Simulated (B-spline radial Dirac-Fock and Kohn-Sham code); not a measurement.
# Ra⁷⁺: scattering cross sections and density moments

System: radium as Ra⁷⁺, [Xe] 4f14 5d10 6s2 6p1.

The computed values come from a B-spline atomic structure program: relativistic Hartree-Fock (Dirac-Fock) wave functions, averaged over the configuration.

```
Sum of ⟨r⟩                          : 36.49 bohr
Sum of ⟨r²⟩                         : 31.56 bohr²
Sum of ⟨1/r⟩                        : 724.08 per bohr
Langevin diamagnetic susceptibility : -25.0 × 10⁻⁶ cm³/mol
Lamb shielding (α²/3)Σ⟨1/r⟩         : 12850 ppm
```

Coherent scattering is the Thomson cross section weighted by f₀², without anomalous dispersion; incoherent scattering is Klein-Nishina weighted by S. The Lamb formula is the non-relativistic shielding expression. Electron correlation is left out.

```
hν (keV)  coherent (b)  incoherent (b)  incoherent per electron (b)
       1          4285          0.5003                      0.00618
       2          4070           1.744                       0.0215
       5          3128           6.232                       0.0769
 17.4793          1117           19.39                        0.239
      20         949.7           21.01                        0.259
      30         559.4           25.80                        0.319
      50         269.8           30.66                        0.378
     100         88.17           32.82                        0.405
```
